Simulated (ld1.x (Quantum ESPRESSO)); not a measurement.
# Scattering properties, PAW potential for actinium (Ac)

Ac (Z = 89), PAW, made with ld1.x (Quantum ESPRESSO) 7.5 (PBE, scalar-relativistic). Core [Xe] 4f14 5d10, reference 6s2 6p6 6d1 7s2 7p0. Waves: 6s (bound): rcut 2.25, rcutus 2.45 bohr; 7s (bound): rcut 2.25, rcutus 2.45 bohr; 6p (bound): rcut 2.55, rcutus 2.85 bohr; 7p (bound, empty): rcut 2.55, rcutus 2.85 bohr; 6d (bound): rcut 2.45, rcutus 3.20 bohr; 6d channel at 0.45 Ry: rcut 2.45, rcutus 3.20 bohr; 5f channel at -0.15 Ry: rcut 2.60, rcutus 3.30 bohr. Local part: all-electron potential smoothed inside 2.00 bohr (lloc = -1). Core correction: a·sin(br)/r model core, default radius (ld1.x builds one for every PAW set, though the input has nlcc=.false.). Augmentation charge: BESSEL, radius 2.40 bohr.

The phase is arctan(r·u′/u) with u = r·R(r), unwrapped; energies in Ry, scanned from -5 to 5 Ry. A pole is an energy at which the radial function vanishes at the test radius. The pseudo phase is shifted by a multiple of π to meet the all-electron one at the reference energy, and phase errors are pseudo minus all-electron; the curves can meet again beyond the range given. Levels narrower than the energy grid can be missing from the lists of poles.

```tsv
channel	radius (bohr)	reference energy (Ry)	poles, all-electron	poles, pseudo	unbroken range about the reference energy with phases within 0.05 rad	phase error 1 Ry above the reference energy (rad)
s	3.60	-0.29	-2.96, 1.34	-2.96, 1.27, 1.90	below 1.6	-0.004
p	3.60	-0.09	-1.37, 2.59	-1.37, 2.56	below 4.1	-0.001
d	3.60	-0.17	0.46, 4.58	0.46, 3.89	below 1.9	-0.000
f	3.60	-0.15	0.12, 2.86	0.24, 2.55	below -0.1	+0.335
```

Phases in the d channel:

| E (Ry) | all-electron | pseudo |
| --- | --- | --- |
| -5.00 | 1.443 | 1.443 |
| -4.74 | 1.440 | 1.440 |
| -4.48 | 1.436 | 1.435 |
| -4.22 | 1.431 | 1.431 |
| -3.96 | 1.426 | 1.426 |
| -3.70 | 1.421 | 1.421 |
| -3.44 | 1.415 | 1.415 |
| -3.18 | 1.408 | 1.408 |
| -2.92 | 1.400 | 1.399 |
| -2.66 | 1.390 | 1.390 |
| -2.40 | 1.379 | 1.379 |
| -2.14 | 1.366 | 1.365 |
| -1.88 | 1.349 | 1.348 |
| -1.62 | 1.326 | 1.326 |
| -1.36 | 1.295 | 1.295 |
| -1.10 | 1.248 | 1.248 |
| -0.84 | 1.166 | 1.166 |
| -0.58 | 0.980 | 0.980 |
| -0.32 | 0.281 | 0.281 |
| -0.06 | -1.060 | -1.060 |
| 0.20 | -1.434 | -1.434 |
| 0.46 | -1.569 | -1.569 |
| 0.72 | -1.649 | -1.649 |
| 0.98 | -1.715 | -1.715 |
| 1.24 | -1.784 | -1.785 |
| 1.50 | -1.877 | -1.881 |
| 1.76 | -2.035 | -2.051 |
| 2.02 | -2.402 | -2.476 |
| 2.28 | -3.325 | -3.530 |
| 2.54 | -4.085 | -4.201 |
| 2.80 | -4.364 | -4.435 |
| 3.06 | -4.490 | -4.546 |
| 3.32 | -4.562 | -4.614 |
| 3.58 | -4.610 | -4.663 |
| 3.84 | -4.645 | -4.705 |
| 4.10 | -4.672 | -4.746 |
| 4.36 | -4.695 | -4.796 |
| 4.62 | -4.715 | -4.873 |
| 4.88 | -4.734 | -5.063 |

The calculation behind this took 3.8 s (wall time) on one thread (processor not recorded).
